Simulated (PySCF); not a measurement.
Species: GeCl(NCO)3, C₃ClGeN₃O₃.
Geometry (PBE0-D3(BJ)/def2-SVP, Å), atoms numbered from 1 in this order:
```
atom  x, y, z in Å
Ge1   -0.0215   -0.0014    0.1587
Cl2   -0.1170    0.0488    2.2919
N3     1.6764   -0.0245   -0.3880
C4     2.8552   -0.0474   -0.1353
O5     4.0032   -0.0687    0.0456
N6    -0.8210    1.4338   -0.5374
C7    -1.3620    2.4970   -0.3585
O8    -1.8917    3.5259   -0.2515
N9    -0.8457   -1.4534   -0.4718
C10   -1.4117   -2.4933   -0.2400
O11   -1.9661   -3.5024   -0.0828
```

Method: TDDFT PBE0/def2-SVPD, vertical, gas phase, core orbitals frozen in the response (PySCF 2.14.0, density-fitted response routines). Relativistic effects, spin–orbit coupling among them, are left out although an element past zinc is present.

Ground-to-excited transition dipoles (e·a0, same axes as the geometry; the sign carries no meaning), for the states with f of 0.002 or more among the lowest 8:

```json
{"state": "S2", "E (eV)": "6.567", "μx": "0.427", "μy": "-0.002", "μz": "0.019"}
{"state": "S3", "E (eV)": "6.599", "μx": "-0.007", "μy": "0.523", "μz": "-0.015"}
{"state": "S4", "E (eV)": "6.726", "μx": "-0.326", "μy": "0.370", "μz": "-0.009"}
{"state": "S5", "E (eV)": "6.729", "μx": "-0.423", "μy": "-0.295", "μz": "0.001"}
{"state": "S6", "E (eV)": "7.056", "μx": "-0.015", "μy": "0.014", "μz": "0.574"}
{"state": "S7", "E (eV)": "7.336", "μx": "-0.189", "μy": "-0.006", "μz": "-0.006"}
{"state": "S8", "E (eV)": "7.355", "μx": "-0.003", "μy": "0.165", "μz": "-0.005"}
```

(1) Work out the oscillator strengths.

(2) Which bond between heavy atoms lies closest to the direction of the S6 transition dipole?

(3) What angle do the transition dipoles of S4 and S6 make?

Answers

(1) f = (2/3) ΔE |μ|² with ΔE in hartree (27.2114 eV).

```csv
state,|μ|² (au),|μ| (D),f
S2,0.183,1.09,0.029
S3,0.274,1.33,0.044
S4,0.244,1.25,0.040
S5,0.266,1.31,0.044
S6,0.330,1.46,0.057
S7,0.036,0.48,0.006
S8,0.027,0.42,0.005
```

(2) Ge1–Cl2, at 1° from it; next Ge1–N9 and Ge1–N6 at 69°.

(3) |cos θ| = |μa·μb| / (|μa| |μb|) = 0.02, so θ ≈ 89° (taken between 0 and 90°, since the signs are arbitrary).

All these states lie below the vertical ionisation energy of 10.97 eV (ΔSCF).

One conformer stands for the species.

Timing: the TDDFT PBE0/def2-SVPD run behind this (11 atoms in its input) took 20 min of wall time on one thread of Intel Xeon at 2.5 GHz, with a peak memory of 1.3 GiB. The host was shared, so the time is rough.
